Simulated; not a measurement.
Consider the cleavage of the Al–B bond: `[BH2][AlH][CH3]` + `NC[SiH3]` → `[CH3][AlH][NH]C[SiH3]` + BH₃.

Isolated molecules relaxed with PBE0-D4/def2-TZVP; ΔE leaves out vibrations. CCSD(T)/CBS adds triple-zeta CCSD(T) − MP2 to the extrapolated MP2 energy (def2 sets, frozen cores). This one scheme is used for every species. Functionals use def2-TZVPP. One conformer a species, not always the lowest.

CCSD(T)/CBS gives -128.2 kJ/mol.

Q: Another level gave -118.2 kJ/mol. Which?
A. LC-ωPBE/def2-TZVPP
B. MP2/def2-TZVPP
C. CAM-B3LYP-D4/def2-TZVPP
D. r2SCANh/def2-TZVPP

A: A. LC-ωPBE -118.2, r2SCANh -125.3, CAM-B3LYP-D4 -132.6, MP2/def2-TZVPP -140.4 kJ/mol.

Largest T1 diagnostic among the species: 0.012.

The D4 term adds −7.0 kJ/mol with B3LYP and −4.1 kJ/mol with PBE0; it sums over pairs of atoms, weighted by their polarisabilities, and B3LYP, whose exchange is more repulsive, gets the larger term. At CCSD(T), def2-SVP lies −3.1 kJ/mol from the extrapolated value and def2-TZVPP −0.8 kJ/mol. From BLYP to BHLYP (50 % exact exchange), in def2-TZVPP and without D4, ΔE moves by −5.4 kJ/mol.

B3LYP here is the variant with VWN-RPA as its local correlation; programs differ in this.

CCSD(T)/CBS has its own doubt, a few kJ/mol and more with outer-core shells, so smaller differences from it don't rank the levels.

Wall-clock times of runs on species here (4 to 15 atoms): CCSD(T)/def2-SVP single point (4 runs), 0.3 to 3 s each; PBE0-D4/def2-TZVP vibrational analysis (4 runs), 3.5 s to 2.4 min each. They ran on 2 to 4 threads of various Arm Neoverse and Intel Xeon processors (where recorded). Some hosts were shared, so the times are rough. The program was a development build.
